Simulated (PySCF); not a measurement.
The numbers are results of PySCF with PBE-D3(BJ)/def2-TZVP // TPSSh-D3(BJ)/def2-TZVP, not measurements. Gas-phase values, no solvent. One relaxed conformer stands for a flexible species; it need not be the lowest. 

Reference species (SMILES): `[SiH3]CC[SiH3]` (Si–C–C–Si torsion 180°) (neutral, multiplicity 1).

The HOMO is -6.83 eV, the HOMO–LUMO gap comes out as 6.41 eV and the LUMO comes out as -0.42 eV.

After one change: the HOMO drops by 0.49 eV; the HOMO–LUMO gap goes up by 0.65 eV; the LUMO increases by 0.16 eV.

Problem. Which change was made? The new species is one of these.
(A) `CC[SiH2][SiH3]` (C–C–Si–Si torsion 60°)
(B) `C[SiH2]C[SiH3]` (C–Si–C–Si torsion 59°)
(C) `CC([SiH3])[SiH3]`
(D) `C[SiH](C)[SiH3]`

Solution. B, `C[SiH2]C[SiH3]` (C–Si–C–Si torsion 59°)
